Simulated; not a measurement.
All-electron atom: Rf6+ in [Rn] 5f12. Calculated with a radial shooting solver on a logarithmic mesh with Libxc functionals: scalar-relativistic Kohn-Sham, LDA (Slater exchange, Perdew-Wang correlation), spin-polarised, spherical densities, finite nucleus; open shells are filled with parallel spins first (spin-orbit coupling, left out, can overturn this in heavy ions); Fermi nuclear charge, rms radius 5.95 fm (estimated from 0.836 A^(1/3) + 0.57 fm).

Unscreened Slater integrals over Kohn-Sham orbitals (cm^-1). They are taken over the spin-up orbitals.

F0(5f,5f): 224700
F2(5f,5f): 113770
F4(5f,5f): 75280
F6(5f,5f): 55676
F0(5f,6p): 168640
F2(5f,6p): 71516
G2(5f,6p): 39436
G4(5f,6p): 30570
F0(5f,6s): 194410
G3(5f,6s): 55491
F0(6p,6p): 146290
F2(6p,6p): 80779
F0(6p,6s): 159050
G1(6p,6s): 97291
F0(6s,6s): 178140

Derived for the open shells (J is the average intra-shell exchange parameter used in DFT+U). 5f: F4/F2 = 0.662, F6/F2 = 0.489, J = (286 F2 + 195 F4 + 250 F6)/6435 = 9501 cm^-1.

The run behind this took 1.6 s of wall time on one thread (processor not recorded).
